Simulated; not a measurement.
PBE against CCSD(T) for [TaH4]+, multiplicity 1. Each level is taken at its own relaxed geometries (where no basis is named, def2-TZVP with def2 ECPs; no orbitals frozen; DFT functionals carry a dispersion term only where D3 is named).

The structure compared is the lowest at CCSD(T) among those that both levels reach and that pass the checks made (modes over 15 cm⁻¹, clear bonding, no singlet with degenerate open orbitals and, where defined, T1 under 0.022 for singlets or 0.03 for open shells and <S²> within 0.1 of the pure value). Its geometry at CCSD(T):

```xyz
5

Ta     0.0000     0.0000     0.0000
H     -0.5025    -0.8702     1.4211
H     -0.5025    -0.8702    -1.4211
H      1.7331     0.1597     0.0000
H     -0.7282     1.5808     0.0000
```
Charge +1, spin multiplicity 1.

```csv
quantity,HF,PBE,r2SCAN0,MP2,CCSD(T)
mean Ta–H bond (Å),1.732,[?],1.726,1.731,1.740
highest mode (cm⁻¹),2119,[?],2051,2072,2015
harmonic zero-point energy (kcal/mol),17.10,[?],16.70,16.76,16.30
```

**Question.** Estimate the withheld PBE values from the levels shown.

**Answer.** 
- mean Ta–H bond (Å), PBE: 1.742
- highest mode (cm⁻¹), PBE: 1956
- harmonic zero-point energy (kcal/mol), PBE: 16.01

PBE − CCSD(T): mean Ta–H bond (Å) +0.002; highest mode (cm⁻¹) -60; harmonic zero-point energy (kcal/mol) -0.29.

The ab initio and DFT runs are restricted. Only some starts were tried; other isomers or loose complexes may lie lower. Modes are matched by rank, not by symmetry. 

CCSD(T) is a level with limits of its own, so these are differences from it and not errors. Differences are taken before rounding.
Like structures have the same bonds, angles within 12° and torsions within 30°; open shells and d-metal species must also agree within 0.045 Å and 12 % in the top mode, and such a diatomic may not be both longer by over 0.015 Å and stiffer by over 3 % at one level, to screen out the grossest mismatches of electronic state.
Spin–orbit coupling is left out, which matters for heavy atoms.
CCSD(T): Frozen orbitals beyond the core potentials: 0.
Bonds are judged by distance (1.2 times the sum of covalent radii, 1.32 for bridging hydrogen, 1.5 where pieces are held stiffly; atoms across a flat four-ring of two O, N, S or halogen bridges, and doubly bridged s-block atoms, are not joined).
